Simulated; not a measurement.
Fr LXXVIII, 10 electrons, occupied as [Ne]. Calculated with a radial shooting solver on a logarithmic mesh with Libxc functionals: Dirac Kohn-Sham, PBE, spin-unpolarised, spherical densities, finite nucleus; Fermi nuclear charge, rms radius 5.6951 fm.

Normalised radial functions P(r) = r R(r) (large component), r in bohr:

```
   r/bohr * 2p1/2, o 2p3/2, + 3p1/2 (the largest magnitude, 4.18, reaches the edge; | marks zero, & curves that meet)
0.0009887                             o&
 0.001217                             o&
 0.001511                             o&
  0.00186                             o+*
 0.002309                             |&*
 0.002865                             |o+*
 0.003528                             |o+*
 0.004378                             | & *
  0.00539                             | o+  *
  0.00669                             |  o+  *
 0.008303                             |    &   *
  0.01022                             |     +o   *
  0.01269                             |       +o    *
  0.01562                             |        +  o    *
  0.01939                             |          +   o    *
  0.02406                             |           +      o   *
  0.02963                             |           +         o   *
  0.03677                             |          +             o *
  0.04527                             |       +                 &
  0.05618                             | +                     *o
  0.06973                        +    |                  * o
  0.08585                 +           |             * o
   0.1066            +                |       *  o
   0.1312          +                  |   * o
   0.1628            +                | &
   0.2021                  +          *o
   0.2488                       +     &
   0.3088                           + &
   0.3802                            +&
   0.4718                             &
```

2p1/2: eigenvalue -25193 eV, 0 radial nodes, <r> = 0.0493 bohr, 90 % of the charge inside 0.0827 bohr. 2p3/2: eigenvalue -22182 eV, 0 radial nodes, <r> = 0.0585 bohr, 90 % of the charge inside 0.0946 bohr. 3p1/2 (empty): eigenvalue -10494.4 eV, 1 radial node at r = 0.0606 bohr, <r> = 0.136 bohr, 90 % of the charge inside 0.204 bohr.

Cost: the run behind this took 0.07 s of wall time on one thread (processor not recorded).
